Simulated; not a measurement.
## Reading a saddle point

A first-order saddle point of CH6BF2N, singlet, PBE0-D4/def2-TZVP, with one imaginary mode of 1456i cm⁻¹:

| atom | x (Å) | y (Å) | z (Å) |
| --- | --- | --- | --- |
| B1 | 0.0778 | -1.0556 | 0.6631 |
| H2 | 1.5303 | -1.1068 | 0.6586 |
| F3 | -0.3083 | -1.8773 | -0.3329 |
| F4 | -0.2804 | -1.3710 | 1.9252 |
| H5 | 1.2070 | -0.1519 | 0.4977 |
| N6 | -0.0004 | 0.4543 | 0.3520 |
| C7 | -0.4035 | 0.9338 | -0.9578 |
| H8 | -0.3206 | 1.0168 | 1.1283 |
| H9 | -0.0845 | 1.9672 | -1.1043 |
| H10 | -1.4856 | 0.8723 | -1.1048 |
| H11 | 0.0681 | 0.3181 | -1.7251 |

Program: an electronic-structure code. Basis: def2-TZVPP and def2-QZVPP. Cores are frozen in the correlated methods. Extrapolation: Hartree–Fock as exp(−7.88 √X), correlation as X^−2.97.

(1) Which contacts change along the imaginary mode, and what lies on either side? (Judge from chemistry; the calculation decides.)

(2) Which side is lower, and how far does the saddle lie above each? (To be estimated.)

No T1 diagnostic of these runs exceeds 0.012.

Answers

(1) The calculation gives: The step is BHF₂ ([F][BH][F]) + CH₅N ([CH3][NH2]) → CH₄BF₂N ([CH3][NH][B]([F])[F]) + H₂, with the molecules in contact on both sides. Shortening one way: B1–N6, H2–H5; lengthening the same way: B1–H2, H5–N6.
```json
{"pair": "B1–N6", "one side (Å)": "1.66", "saddle (Å)": "1.54", "other side (Å)": "1.39"}
{"pair": "H2–H5", "one side (Å)": "2.57", "saddle (Å)": "1.02", "other side (Å)": "0.75"}
{"pair": "B1–H2", "one side (Å)": "1.22", "saddle (Å)": "1.45", "other side (Å)": "3.19"}
{"pair": "H5–N6", "one side (Å)": "1.02", "saddle (Å)": "1.36", "other side (Å)": "3.62"}
```

(2) The calculation gives: The side with B1–N6, H2–H5 short is lower by 0.56 kcal/mol; the saddle lies 46.35 kcal/mol above it and 45.79 kcal/mol above the other (CCSD(T) at an estimated basis limit (MP2 extrapolated from triple and quadruple zeta, plus CCSD(T) − MP2 in triple zeta); electronic energies).

The step is the kind of exchange with an N–H group that builds nitride films in atomic layer and chemical vapour deposition.

Labels in which every atom is bracketed show which atoms are joined, not bond orders.

For scale, one of the runs: CCSD(T)/def2-TZVPP, 239 basis functions, launched by `dft run in.yaml --threads 4 --pin off --events-out ev --progress --plain --max-ram 9574MiB`. Hardware: 4 CPU threads of an Arm Neoverse V1, shared host. Wall time 2.9 min; peak host memory 5 GiB.
